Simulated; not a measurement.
All-electron atom: Al11+ in [He].

Method: Dirac Kohn-Sham, OLYP, spin-unpolarised, spherical densities, point nucleus; computed with a radial shooting solver on a logarithmic mesh with Libxc functionals.

Energy parts (hartree):
total: -161.35154
kinetic: 162.01821
electron-nucleus: -331.27960
Hartree: 15.84177
exchange-correlation: -7.93193

Orbitals (lengths in bohr, moments of r in powers of bohr; <r^-3> diverges for s and p1/2):
orbital  occ.  eigenvalue (hartree)     <r>    <r^2>  <1/r>  <r^-3>
1s1/2       2             -73.82347  0.1187  0.01890  12.74       -

The highest occupied level is 1s1/2 at -2008.8 eV. The density falls to 0.001 e/bohr^3 at r = 0.57 bohr. Summed over all electrons, <r^2> = 0.03780 bohr^2, which gives a Langevin (diamagnetic) susceptibility term of -0.0299 x 10^-6 cm^3/mol. For comparison, the ionisation energy in NIST's Atomic Spectra Database is 2086.0 eV (theoretical). In exact Kohn-Sham theory the highest level is minus the ionisation energy, but local and semilocal functionals leave it too shallow, through self-interaction and a potential that decays too fast; potentials with the right tail come closer.

Cost: the run behind this took 0.03 s on one thread (processor not recorded).
